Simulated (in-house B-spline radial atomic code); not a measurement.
# BP86 excitations of Lv⁴⁺

Method: BP86. Computed with a B-spline radial code for spherical atoms: linear response of the closed shell [Rn] 5f14 6d10 7s2 with the functional's adiabatic kernel; scalar-relativistic (spin-free one-electron X2C), finite nucleus, no spin-orbit coupling, no double excitations, S, P, D and F terms only; shells from n = 5 respond. Only terms of natural parity with L up to 3 were computed.

The configuration is carried over from the isoelectronic series.

Spin-orbit coupling is strong here, so these LS terms don't match observed levels.

Command:
```bash
python run_td.py task.json out
```
Settings (radii: box in bohr, nucleus in fm):
```
Z                        116
electrons                112
configuration            [Rn] 5f14 6d10 7s2
hamiltonian              x2c
method                   b88,p86
box_radius               19.1
rms_radius               6.12259
intervals                70
```

Time taken, with all properties: 1.9 s on 1 thread of Intel(R) Xeon(R) 6975P-C (Granite Rapids) (shared host).

The lowest states, in the order of their Tamm-Dancoff energies; the method's threshold (minus the highest occupied level) is 56.82 eV. Labels give the largest channel, * marks a mixed state, and oscillator strengths are full-response dipole values. Semilocal kernels can invert the small singlet-triplet splittings of Rydberg terms. Energies in eV:

```
     state  full response  Tamm-Dancoff  oscillator strength
7s → 7p 3P         18.956        19.009                    -
7s → 7p 1P         21.117        21.351                 1.23
6d → 7p 3P         25.828        25.859                    -
6d → 7p 3F         25.885        25.915                    -
6d → 7p 1F              ?             ?                    -
6d → 7p 1P         27.808        28.021                  1.7
7s → 8s 3S          33.30         33.31                    -
7s → 8s 1S          33.73         33.75                    -
7s → 7d 3D              ?             ?                    -
7s → 7d 1D          34.96         34.97                    -
```

(1) Where does 6d → 7p 1F lie?

(2) Where does 7s → 7d 3D lie?

(3) How large is the singlet-triplet splitting of 7s → 7p (P terms) in Tamm-Dancoff?

(4) What polarisabilities and dispersion coefficient does the method give?

Answers

(1) At 26.512 eV in full response, 26.517 eV in Tamm-Dancoff.

(2) At 34.81 eV in full response, 34.82 eV in Tamm-Dancoff.

(3) 2.34 eV, from the unrounded values.

(4) Dipole 7.263 bohr³, quadrupole 15.72 bohr⁵, C6 56.04 hartree·bohr⁶ for two such species.
